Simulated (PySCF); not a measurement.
Work out the structure from these simulated measurements.

Formula: C7H11FSSi.

| Quantity | Value |
| --- | --- |
| 1H NMR | chemical shifts (computed TMS as zero) by class: 4.87 (1 H), 4.80 (1 H), 3.60 (1 H), 3.18 (1 H), 2.11 (3 H), 1.44 (1 H), 1.42 (3 H) ppm [GIAO PBE0/pcSseg-1] |
| Rotational structure | rotational constants A, B, C: 1.750, 0.622, 0.524 GHz [GFN2-xTB] |
| NMR, other nuclei | isotropic shieldings of nuclei other than C and H, by class: 349 (1 F), 359 (1 Si), 714 (1 S) ppm [GIAO PBE0/pcSseg-1] |
| 13C NMR | chemical shifts (computed TMS as zero) by class: 97.0 (1 C), 94.6 (1 C), 82.6 (1 C), 49.9 (1 C), 40.1 (1 C), 11.1 (1 C), 4.6 (1 C) ppm [GIAO PBE0/pcSseg-1] |
| Dipole | 3.66 D [PBE0/pcSseg-1] |

Gas-phase values; electronic properties from PySCF, density fitting. Levels stand in brackets. One conformer (not necessarily the lowest) at the GFN2-xTB geometry, without solvent, vibrations or thermal averaging. NMR values are class means; diastereotopic atoms form classes of their own.

Q: Propose a structure and show how it fits.

A: Numbering: `[CH3:1][C:2]#[C:3][C@@:4]1([F:5])[CH2:6][S:7][SiH2:8][C@@H:9]1[CH3:10]`. Its formula, C7H11FSSi, gives 3 degrees of unsaturation: 1 ring and 2 π bonds in the structure found. 7 carbons fall into 7 classes; from least to most shielded: sp3 C–F carbon [C4] (97.0 ppm), alkyne carbon [C2] (94.6 ppm), alkyne carbon [C3] (82.6 ppm), ring sp3 carbon bound to sulfur [C6] (49.9 ppm), ring sp3 carbon bound to silicon [C9] (40.1 ppm), methyl carbon [C10] (11.1 ppm), propargylic carbon [C1] (4.6 ppm). Hydrogen classes from least to most shielded: 1 H on an SiH2 silicon, Si8 (4.87 ppm), 1 H on an SiH2 silicon, Si8 (4.80 ppm), 1 H on an sp3 carbon bound to sulfur, C6 (3.60 ppm), 1 H on an sp3 carbon bound to sulfur, C6 (3.18 ppm), 3 H on a propargylic carbon, C1 (2.11 ppm), 1 H on an sp3 carbon bound to silicon, C9 (1.44 ppm), 3 H on a methyl carbon, C10 (1.42 ppm, a mean of values up to 0.7 ppm apart in this geometry). The other shieldings belong to: 349 ppm, alkyl fluorine [F5]; 359 ppm, SiH2 silicon [Si8]; 714 ppm, sulfur bonded to C and Si [S7]. The optimised geometry has point group C1 and is an asymmetric top. Structure: `CC#C[C@@]1(F)CS[SiH2][C@@H]1C`. Computed isomers that give other values at the same levels: `CCCc1cc([SiH3])sc1F` (13C chemical shifts (computed TMS as zero) by class: 180.3 (1 C), 143.9 (1 C), 128.0 (1 C), 122.0 (1 C), 31.5 (1 C), 27.7 (1 C), 14.9 (1 C) ppm); `CC#C[C@](C)([SiH3])C(=S)CF` (13C chemical shifts (computed TMS as zero) by class: 274.0 (1 C), 96.9 (1 C), 92.7 (1 C), 85.9 (1 C), 51.4 (1 C), 30.6 (1 C), 5.2 (1 C) ppm); `C=C[Si@@H](SC)C1=CC[C@H]1F` (13C chemical shifts (computed TMS as zero) by class: 162.7 (1 C), 161.5 (1 C), 143.5 (1 C), 142.6 (1 C), 91.7 (1 C), 43.7 (1 C), 13.8 (1 C) ppm). The assignments are read from this structure; whether some other isomer fits the data as well wasn't checked. The mirror image fits equally.

Timing: 4 timed runs behind this (PBE0/pcSseg-1 NMR shielding; inputs of 21 atoms) took 72 s to 3 min of wall time each, on one thread of various Arm Neoverse and Intel Xeon processors. The hosts were shared with other jobs, which can slow a run.
